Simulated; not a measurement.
Values are calculated unless marked as measured or tabulated.
Isoelectronic series with 12 electrons, each ion in its NIST ground configuration. Code: a radial shooting solver on a logarithmic mesh with Libxc functionals. Model: scalar-relativistic Kohn-Sham, LDA (Slater exchange, Perdew-Wang correlation), spin-polarised, spherical densities, point nucleus. Total energies (hartree) and mean radii <r> (bohr):

ion    configuration  E (hartree)      3s       2p
Mg          [Ne] 3s2   -199.45625   3.132   0.6908
Cl5+        [Ne] 3s2   -452.85748   1.309   0.4038
Ti10+       [Ne] 3s2   -813.87494  0.8640   0.2862
Co15+       [Ne] 3s2  -1283.71417  0.6477   0.2215
Ge20+       [Ne] 3s2  -1864.14803  0.5180   0.1806
Rb25+       [Ne] 3s2  -2557.43727  0.4310   0.1522
Mo30+       [Ne] 3s2  -3366.35832  0.3684   0.1313
Ag35+       [Ne] 3s2  -4294.25723  0.3210   0.1154
Te40+       [Ne] 3s2  -5345.12382  0.2838   0.1027
La45+       [Ne] 3s2   -6523.6890  0.2538  0.09242
Sm50+       [Ne] 3s2   -7835.5520  0.2289  0.08388
Ho55+       [Ne] 3s2   -9287.3479  0.2079  0.07666
Hf60+       [Ne] 3s2  -10886.9702  0.1899  0.07049
Ir65+       [Ne] 3s2  -12643.8722  0.1743  0.06513
Pb70+       [Ne] 3s2  -14569.4825  0.1605  0.06043
Fr75+       [Ne] 3s2  -16677.7935  0.1482  0.05627
U80+        [Ne] 3s2  -18986.2166  0.1372  0.05256
Bk85+       [Ne] 3s2  -21516.8744  0.1271  0.04923
No90+       [Ne] 3s2  -24298.6370  0.1178  0.04622

Time and hardware: 19 timed runs behind this needed 0.1 to 0.11 s of wall time each (median 0.1 s), on one thread (processor not recorded).
